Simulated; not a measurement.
Results of a calculation; reference values are marked as such.
Rn VI, configuration [Hg] 6p1.

Code: a radial shooting solver on a logarithmic mesh with Libxc functionals. Model: scalar-relativistic Kohn-Sham, PBE, spin-unpolarised, spherical densities, point nucleus.

Energy parts (eV):
| part | energy |
|---|---|
| total | -640856.30 |
| kinetic | 735552.13 |
| electron-nucleus | -1603916.56 |
| Hartree | 238875.38 |
| exchange-correlation | -11367.25 |

Orbitals (lengths in bohr, moments of r in powers of bohr; r(90%) holds 90 % of the orbital's charge):
| orbital | occ. | eigenvalue (eV) | r(90%) |
|---|---|---|---|
| 1s | 2 | -98710.72 | 0.0277 |
| 2s | 2 | -18021.48 | 0.0985 |
| 2p | 6 | -15282.86 | 0.0947 |
| 3s | 2 | -4462.951 | 0.239 |
| 3p | 6 | -3688.931 | 0.248 |
| 3d | 10 | -2949.285 | 0.233 |
| 4s | 2 | -1107.457 | 0.510 |
| 4p | 6 | -854.1318 | 0.552 |
| 4d | 10 | -576.4042 | 0.592 |
| 4f | 14 | -273.7188 | 0.638 |
| 5s | 2 | -258.2195 | 1.09 |
| 5p | 6 | -184.1979 | 1.24 |
| 5d | 10 | -102.1304 | 1.56 |
| 6s | 2 | -73.3413 | 2.41 |
| 6p | 1 | -55.2872 | 2.87 |

The highest occupied level is 6p at -55.287 eV. Summed over all electrons, <r^2> = 36.67 bohr^2, which gives a Langevin (diamagnetic) susceptibility term of -29 x 10^-6 cm^3/mol. The density falls to 0.001 e/bohr^3 at r = 3.31 bohr.

Run time: the run behind this took 0.18 s of wall time on one thread (processor not recorded).
